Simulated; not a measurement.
Coupled-cluster diagnostics for closo-2,5-C2B7 (C2H9B7).

Geometry of the singlet (r2SCAN-D4/def2-SVP):

Cartesian coordinates in Å:
```
B 0.385 0.914 -1.069
B 1.590 0.000 -0.256
B -0.593 -0.032 1.497
B 0.379 -0.867 -1.110
B -1.054 0.033 -1.312
B -1.144 0.891 0.157
B -1.150 -0.890 0.117
C 0.626 -0.815 0.765
C 0.631 0.775 0.800
H 0.783 1.853 -1.700
H 1.171 -1.488 1.431
H 2.784 -0.004 -0.223
H -0.819 -0.058 2.669
H 0.771 -1.778 -1.783
H -1.803 0.056 -2.245
H -1.862 1.813 0.424
H 1.180 1.414 1.497
H -1.875 -1.818 0.341
```

Correlated methods freeze 9 core orbitals. Another isomer (singlet) lies 2.33 eV lower at PBE0-D4/def2-TZVP; other spin states weren't run for this one.

**Question.** Estimate the CCSD(T) correlation energy, the shares of MP2 and (T), T1 and the reference's ⟨S²⟩ for: charge 0, singlet, own geometry in def2-SVP; and the rough time on 4 threads of Intel Xeon Platinum 8375C on a shared host.

**Answer.** 
| state | basis | correlation (eV) | MP2 share (%) | (T) share (%) | T1 | ⟨S²⟩ (pure) | wall time |
| --- | --- | --- | --- | --- | --- | --- | --- |
| charge 0, singlet, own geometry | def2-SVP | -28.657 | 90.8 | 4.8 | 0.011 | 0.00 (0.00) | 49 s |
Customary marks for T1 are 0.02 (closed shells), 0.045 (open shells) and about 0.05 (3d metals). T1 stays under 0.02 throughout.
